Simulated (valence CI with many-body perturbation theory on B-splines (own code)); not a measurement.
The numbers below are computed, except where a source is named.
Rf LXV: what each term of the Hamiltonian does

Level of theory: relativistic CI+MBPT: four valence electrons over a frozen Dirac-Fock core [Kr], a basis of 9 s, 9 p, 10 d, 8 f, 5 g, 3 h, 1 i functions for each j, with the one-electron correlation potential Σ1, the two-electron term Σ2, the three-electron term Σ3, Breit, model QED; selected CI, second order for the rest (own B-spline code, finite nucleus).

No measured spectrum was set against this ion. As an estimate, large intervals hold to a few tenths of a per cent, small ones and those within an open d or f shell to about a per cent. The list stops below the first excitations out of the core. Only levels of the ground parity were solved; by the run's estimate the other parity begins above the list, which can be wrong where configurations are misplaced.

Each rung adds one term. CI alone is the Dirac-Coulomb CI over the frozen core; QED comes last and gives the full result, which names the levels. Energies are above (4d3/2^4) J=0 on the same rung, in cm⁻¹.

Levels are named by their leading jj configuration (3d3/2^4 stands for four electrons in 3d with j = 3/2), which in mixed levels can hold well under half, so a name can repeat and another be missing. Letters in brackets count levels of one name in rising energy.

| Level | CI alone | + Σ1 | + Σ2 | + Σ3 | + Breit | Full |
| --- | --- | --- | --- | --- | --- | --- |
| (4d3/2^3 4d5/2) J=1 | 840266 | 842276 | 844151 | 844723 | 831078 | 833012 |
| (4d3/2^3 4d5/2) J=4 | 912729 | 914761 | 913309 | 913008 | 895035 | 896971 |
| (4d3/2^3 4d5/2) J=2 | 929226 | 931262 | 930477 | 930409 | 914921 | 916867 |
| (4d3/2^3 4d5/2) J=3 | 945183 | 947224 | 945319 | 944919 | 929080 | 931022 |
| (4d3/2^2 4d5/2^2) J=2 | 1722970 | 1726980 | 1730090 | 1730690 | 1703160 | 1707020 |
| (4d3/2^2 4d5/2^2) J=0 | 1725760 | 1729780 | 1734270 | 1734060 | 1707520 | 1711390 |
| (4d3/2^2 4d5/2^2) J=4 [a] | 1750550 | 1754590 | 1755990 | 1756300 | 1725500 | 1729370 |
| (4d3/2^2 4d5/2^2) J=3 [a] | 1757120 | 1761160 | 1762500 | 1762480 | 1733360 | 1737230 |
| (4d3/2^2 4d5/2^2) J=5 | 1782700 | 1786750 | 1785980 | 1785790 | 1752810 | 1756680 |
| (4d3/2^2 4d5/2^2) J=6 | 1804840 | 1808900 | 1806700 | 1806580 | 1770770 | 1774640 |
| (4d3/2^2 4d5/2^2) J=1 | 1803900 | 1807940 | 1809230 | 1808940 | 1780770 | 1784650 |
| (4d3/2^2 4d5/2^2) J=3 [b] | 1817370 | 1821410 | 1821270 | 1820850 | 1790700 | 1794570 |
| (4d3/2^2 4d5/2^2) J=4 [b] | 1830180 | 1834230 | 1833490 | 1832260 | 1800010 | 1803890 |

Problem. How does the ionisation energy move along the ladder, and which term matters most?

Solution. CI alone 4489.2, + Σ1 4492.4, + Σ2 4495.5, + Σ3 4495.4, + Breit 4490.5, + QED 4490.8 eV. The largest step is Breit, -4.8 eV. NIST lists 4489 ± 24 eV (theoretical).

The calculation behind this took 91 s (wall time) on one thread of Arm Neoverse V2. The host was shared, so the time is rough.
